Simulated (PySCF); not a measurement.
Geometry (Å), atoms numbered from 1 in this order:
```xyz
16

C     0.191    1.355   -0.682
C    -0.057    0.037    0.045
C    -0.490   -1.056   -0.942
C     1.200   -0.413    0.803
C    -1.175    0.239    1.043
O    -1.803    1.219    1.258
F    -1.430   -0.889    1.732
H     0.466    2.152    0.025
H     1.010    1.235   -1.406
H    -0.707    1.686   -1.223
H     0.307   -1.218   -1.683
H    -1.403   -0.765   -1.485
H    -0.682   -2.007   -0.426
H     1.531    0.355    1.519
H     1.021   -1.347    1.354
H     2.018   -0.585    0.087
```

Geometry: PBE0-D3(BJ)/def2-SVP; GIAO absolute shieldings from PySCF 2.14.0 with density-fitted response routines, gas phase, non-relativistic, averaged over equivalent atoms.

At B97-2/pcSseg-1 (164 basis functions, 16 s wall time on 1 thread of an Arm Neoverse V1, shared host):
| atoms | σ (ppm) |
| --- | --- |
| C5 | 11.1 |
| C2 | 145.0 |
| C1/C3/C4 | 156.1 |
| O6 | -103.4 |
| F7 | 156.5 |
| H8/H9/H10/H11/H12/H13/H14/H15/H16 | 30.14 |

Task: Estimate the result of repeating the calculation with PBE0/pcSseg-1.

Result: 
```csv
atoms,σ at PBE0/pcSseg-1,change
C5,8.7,-2.4
C2,145.7,+0.7
C1/C3/C4,156.6,+0.5
O6,-114.1,-10.7
F7,153.7,-2.8
H8/H9/H10/H11/H12/H13/H14/H15/H16,30.04,-0.10
```

The largest change is at O6 (carbonyl oxygen). Cost: 164 basis functions, 23 s wall time on 1 thread of an Arm Neoverse V1, shared host. The order of the carbon signals is the same at both levels.
